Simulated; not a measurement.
Input for the program: U-CCSD(T)/cc-pV(T+d)Z on AlH5O2 (SMILES O.[OH][AlH2]), a point of a bond scan (R = 0.975 Å). Files ending in .json are basis or fitting sets from the Basis Set Exchange.

Input:
```yaml
crystal:
  periodic: [false, false, false]
  atoms:
    - {symbol: Al, position_ang: [0.63692755, -0.33807425, -0.21650134]}
    - {symbol: H, position_ang: [1.18157590, -1.61422183, 0.54739200]}
    - {symbol: H, position_ang: [1.63708861, 0.67314437, -0.92459902]}
    - {symbol: O, position_ang: [-0.97879255, -0.43238693, -0.86834801]}
    - {symbol: H, position_ang: [-1.40640006, -1.25386387, -1.10928588]}
    - {symbol: O, position_ang: [-0.12701361, 0.91550239, 1.16270811]}
    - {symbol: H, position_ang: [-1.04335860, 0.90073738, 0.82909523]}
    - {symbol: H, position_ang: [0.19748522, 1.82424557, 1.11703438]}
basis:
  gaussian:
    orbitals: cc-pV_T+d_Z.json
correlation: {method: ccsd_t, electrons: outside_noble_gas}
scf: {omitted_lower_state_checks: [cluster_reference]}
magnetization: {spin_polarized: true, initial_magnetization: 0}
```

Program output:

```
WARN dft: RAYON_NUM_THREADS=1 ignored (pool sized by the plan → 1); use --threads N
Functional definition: HF
these checks for a lower state are left out or cut short: cluster_reference
integrals: 0.82 GiB planned
983 factors; integrals over basis functions are off by at most 1.1e-3 eV
mean field: 0.54 GiB planned
mean field evaluation 1: about -10736.5021 eV, gradient 3.3e1 eV
mean field evaluation 2: about -10736.5065 eV, gradient 3.3e1 eV
mean field evaluation 4: about -10740.2939 eV, gradient 2.0e0 eV
mean field evaluation 8: about -10740.3228 eV, gradient 2.1e-4 eV
mean field -10740.32276524 eV, -394.6995815703 hartree, gradient 1.8e-6 eV, S^2 0.000000; 0 other end points of the search recorded, 0 dependent functions left out
7 core orbitals not correlated
reference -10740.32276524 eV, -394.6995815703 hartree; 10, 10 occupied and 152, 152 virtual orbitals, 983 factors
second order -16.32699704 eV of doubles, -0.00000000 eV of singles
coupled cluster: 1.54 GiB planned
cycle   1  -16.46684231 eV  change   -1.4e-1 eV  update   7.9e-2
cycle   2  -16.84181769 eV  change   -3.7e-1 eV  update   2.3e-2
cycle   3  -16.92489575 eV  change   -8.3e-2 eV  update   1.1e-2
cycle   4  -16.91829627 eV  change    6.6e-3 eV  update   2.5e-3
cycle   5  -16.91755244 eV  change    7.4e-4 eV  update   1.2e-3
cycle   6  -16.91790686 eV  change   -3.5e-4 eV  update   3.4e-4
cycle   7  -16.91779450 eV  change    1.1e-4 eV  update   1.5e-4
cycle   8  -16.91776539 eV  change    2.9e-5 eV  update   4.3e-5
cycle   9  -16.91777251 eV  change   -7.1e-6 eV  update   1.7e-5
perturbative correction -0.51871851 eV, -0.0190625536 hartree
Total energy: -10757.75925626 eV, -395.3403607964 hartree
Checks for a lower state left out: cluster_reference
```

Self-consistency was reached.

Cost: roughly 4 core-minutes.
